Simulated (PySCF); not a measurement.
C6H6F2S.
SMILES with atom numbers: `[F:1][C:2]1([F:3])[C@@H:4]2[CH2:5][C:6](=[S:7])[C@H:8]1[CH2:9]2`

Cartesian coordinates in Å at the GFN2-xTB level; atoms count from 1:
```xyz
15
C6H6F2S angstrom
F      2.2318    0.4174    0.9469
C      1.0160   -0.1476    0.7724
F      0.9232   -1.0970    1.7306
C     -0.1387    0.8471    0.5933
C     -1.3190   -0.1162    0.4378
C     -0.6743   -1.1039   -0.5052
S     -1.3037   -2.4276   -1.1659
C      0.6988   -0.5351   -0.6878
C      0.3597    0.9691   -0.8608
H     -0.2522    1.7043    1.2474
H     -2.1973    0.3561   -0.0029
H     -1.6195   -0.5942    1.3715
H      1.4061   -1.0663   -1.3133
H      1.2455    1.5890   -0.9684
H     -0.3807    1.2130   -1.6175
```

NICS is the negative of the GIAO shielding at a point without a nucleus: at the ring centre (0) and 1 Å above and below it (1); zz is the component along the ring normal. Level: GIAO PBE0/pcSseg-1 (PySCF, non-relativistic, gas phase) on the GFN2-xTB geometry, one conformer.

Ring bond lengths (Å), with Mayer bond orders in brackets: C2–C4 1.535 (0.91), C4–C5 1.531 (0.98), C5–C6 1.510 (0.91), C6–C8 1.497 (0.92), C8–C2 1.544 (0.89); C2–C4 1.535 (0.91), C4–C9 1.542 (0.92), C9–C8 1.552 (0.90), C8–C2 1.544 (0.89).

What do the NICS probes read (ppm)?

```tsv
ring	type	NICS(0)	NICS(1), two faces	NICS(1)zz, two faces	rms pucker (Å)	centre to ring atoms, mean (Å)
C2–C4–C5–C6–C8	5-membered carbocycle; formal bonds all single	-0.5	-18.7 / -4.1	-17.1 / -8.1	0.32	1.23
C2–C4–C9–C8	4-membered carbocycle; formal bonds all single	-6.8	0.5 / -3.2	-1.2 / -1.3	0.24	1.06
```

What do they say, and how far can they be read as aromaticity?

- C2–C4–C5–C6–C8: mean NICS(1)zz -12.6 ppm, shielded. C2, C4, C5, C8 have four or more neighbours; no verdict on aromaticity is drawn. The two faces differ by 9.0 ppm, so no symmetry operation interchanges them. NICS(0) lies 11 ppm above the mean NICS(1).
- C2–C4–C9–C8: mean NICS(1)zz -1.3 ppm, near zero. C2, C4, C8, C9 have four or more neighbours, and the NICS criterion for π rings isn't applied. NICS(0) lies 5 ppm below the mean NICS(1).

What field does 7.05 T along the ring normal induce along that normal at the second NICS(1) probe listed for ring C2–C4–C9–C8, 1 Å off the ring?

NICSzz × B0 = -1.3 ppm × 7.05 T = -9 μT, against the applied field.

List the ring angles and the Hirshfeld charges of the ring atoms.

- C2–C4–C5–C6–C8: C2 84.1° (+0.184 e), C4 100.6° (-0.041 e), C5 98.4° (-0.077 e), C6 102.7° (+0.042 e), C8 99.7° (-0.049 e); sum 485.5° against 540° for a flat convex ring.
- C2–C4–C9–C8: C2 84.1° (+0.184 e), C4 85.3° (-0.041 e), C9 83.6° (-0.067 e), C8 84.7° (-0.049 e); sum 337.7° against 360° for a flat convex ring.

What are the shieldings of the ring atoms and their hydrogens in the same run (means over atoms taken as equivalent)?

| atoms | environment | σ isotropic (ppm) | principal values of the symmetric part, first atom (ppm) |
| --- | --- | --- | --- |
| C2 | CF2 carbon | 57.9 | 40.5, 53.5, 79.7 |
| C4 | sp3 carbon at a ring junction | 136.9 | 124.6, 134.0, 152.0 |
| C5 | ring CH2 carbon | 134.9 | 116.2, 136.1, 152.5 |
| C6 | thiocarbonyl carbon | -81.7 | -247.7, -128.9, 131.6 |
| C8 | sp3 carbon at a ring junction | 107.0 | 81.7, 112.5, 127.0 |
| C9 | four-membered-ring carbon | 153.2 | 138.4, 151.9, 169.3 |
| H10 | methine hydrogen | 28.55 | 24.7, 26.0, 34.9 |
| H11 | methylene hydrogen | 28.95 | 25.2, 27.7, 34.0 |
| H12 | methylene hydrogen | 28.52 | 24.7, 27.8, 33.0 |
| H13 | methine hydrogen | 27.99 | 25.2, 27.2, 31.6 |
| H14 | methylene hydrogen | 29.27 | 24.9, 27.9, 35.0 |
| H15 | methylene hydrogen | 30.34 | 26.2, 28.2, 36.7 |

Timing: a run of the PBE0/pcSseg-1 NMR shielding calculation behind this (15 atoms in its input) took 43 s (wall time) on one thread of Intel Xeon, with a peak memory of 0.94 GiB. The host was shared with other jobs.
